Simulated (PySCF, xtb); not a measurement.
C3H4N2, SMILES c1n[nH]cc1.

Harmonic wavenumbers (cm⁻¹) from GFN2-xTB run with xtb 6.7.1 at its own minimum, in rising order: 558, 611, 661, 789, 823, 858, 872, 888, 1044, 1059, 1119, 1179, 1207, 1363, 1390, 1420, 1530, 3168, 3176, 3190, 3459.

**Question.** What does B3LYP-D3(BJ)/def2-SVP in PySCF give at its own minimum? (Estimate from the structure and the level; the computed values follow.)

**Answer.** 574, 641, 701, 756, 854, 909, 926, 942, 1044, 1052, 1147, 1200, 1285, 1398, 1437, 1489, 1575, 3236, 3254, 3272, 3651. Paired by order, the mean absolute difference is 50 cm⁻¹ and the zero-point energies are 43.4 and 44.8 kcal/mol.
